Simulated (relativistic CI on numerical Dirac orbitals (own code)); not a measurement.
Method of calculation: Dirac-Coulomb-Breit CI, KLI orbitals optimised for each configuration, model QED (radiative potential, 1s self-energy scaled to tabulated hydrogen-like ionisation energies), valence Slater integrals scaled by 0.85, P86 correlation energy added to each configuration (own radial code, finite nucleus).

Configurations in the expansion (outside the closed core [Rn] 5f14): 6d4.7s, 6d3.7s2, 6d5, 6d4.7p, 6d2.7s2.7p, 6d3.7s.7p, 6d4.7d, 6d3.7s.6f, 6d4.7f, 6d4.8s, 6d2.7s2.6f, 6d3.7s.8s, 6d3.7s.8p, 6d3.7s.7d, 6d2.7s2.7f, 6d4.8p, 6d4.6f, 6d3.7s.9s, 6d3.7s.8d, 6d3.7p.7d, 6d4.9s, 6d3.7s.9p, 6d3.7s.5g, 6d2.7s.7p.7d, 6d4.8d, 6d3.7s.10s, 6d4.9p, 6d2.7s.7p2, 6d.7s2.7p2, 6d2.7p3, 6d.7s.7p3, 6d2.7p2.7d, 6d.7s.6f.7p2, 6d2.7s2.7d, 6d.7s2.7p.7d, 6d.7s2.6f.7d, 6d3.7p2, 6d2.6f.7p2, 6d2.7s2.8s, 6d.7s2.7p.8s, 6d.7s2.6f.8s. Double excitations out of closed p, d and f shells are left out; levels of such configurations are missing from the list, as are those of other unlisted configurations, and high levels can miss mixing partners.

For a near-neutral ion this model can misplace configurations by up to about 10,000 cm⁻¹ (more where the count of f electrons changes) and terms by 10 to 25 % of their spread. Rates follow the energies as ν³ (E1, M1) or ν⁵ (E2), so they and the lifetimes can be off by large factors. The fine structure of a lone outer electron comes out too small, for d and f at times inverted, and misplaced configurations move strength between like terms.

Outline of the computed level scheme of Bh III. Lowest level of each configuration: 6d4.7s 6D_1/2 at 0.0000 eV; 6d3.7s2 4F_3/2 at 0.9814 eV; 6d5 6S_5/2 at 1.7280 eV.

Rates of lines that live on the mixing of spin multiplicities can be off by large factors.

LS names give the leading component of a level, which can be under half, so a name can repeat, a term be missing and a line seem to break the LS rules.

The run behind this took 20 s on one thread of AMD EPYC 7R43 (Zen 3). The host was shared, so the time is rough.
